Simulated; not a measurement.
The europium ion Eu+, 62 electrons, occupied as [Kr] 4d10 4f7.5 5s2 5p5.5 6s1 (fractional occupations, a model configuration). All-electron calculation, scalar-relativistic Kohn-Sham, r2SCAN, spin-unpolarised, spherical densities, finite nucleus; meta-GGA in the generalised Kohn-Sham scheme; Fermi nuclear charge, rms radius 5.1115 fm. Program: a radial shooting solver on a logarithmic mesh with Libxc functionals.

Normalised radial functions P(r) = r R(r), r in bohr:

r              4s       4p       5p
0.002036   0.1766   0.0083   0.0030
0.002782   0.2208   0.0141   0.0051
0.003801   0.2703   0.0239   0.0086
0.005192   0.3210   0.0405   0.0145
0.007094   0.3642   0.0677   0.0243
0.009691   0.3851   0.1111   0.0399
0.01324    0.3616   0.1775   0.0636
0.01809    0.2666   0.2720   0.0975
0.02471    0.0785   0.3922   0.1405
0.03376   -0.1946   0.5161   0.1845
0.04612   -0.4796   0.5867   0.2091
0.063     -0.6167   0.5095   0.1798
0.08607   -0.4133   0.1932   0.0641
0.1176     0.1707  -0.3351  -0.1260
0.1606     0.7939  -0.8000  -0.2858
0.2195     0.8102  -0.7407  -0.2430
0.2998    -0.0775   0.0499   0.0660
0.4096    -1.2144   1.0841   0.4065
0.5596    -1.5613   1.5057   0.3763
0.7645    -1.0135   1.0981  -0.1167
1.044     -0.3627   0.4667  -0.6878
1.427     -0.0686   0.1128  -0.9053
1.949     -0.0061   0.0140  -0.7046
2.663     -0.0002   0.0007  -0.3539
3.638     0.0000   0.0000  -0.1115
4.97      0.0000   0.0000  -0.0216
6.79      0.0000   0.0000  -0.0024
9.276     0.0000   0.0000  -0.0001
12.67      0.0000   0.0000  0.0000

4s: eigenvalue -358.38 eV, 3 radial nodes at r = 0.0273, 0.109, 0.294 bohr, <r> = 0.567 bohr, 90 % of the charge inside 0.813 bohr. 4p: eigenvalue -268.17 eV, 2 radial nodes at r = 0.0974, 0.295 bohr, <r> = 0.600 bohr, 90 % of the charge inside 0.872 bohr. 5p: eigenvalue -30.655 eV, 3 radial nodes at r = 0.0965, 0.284, 0.720 bohr, <r> = 1.63 bohr, 90 % of the charge inside 2.39 bohr.

Cost: the run behind this needed 0.22 s (wall time) on one thread (processor not recorded).
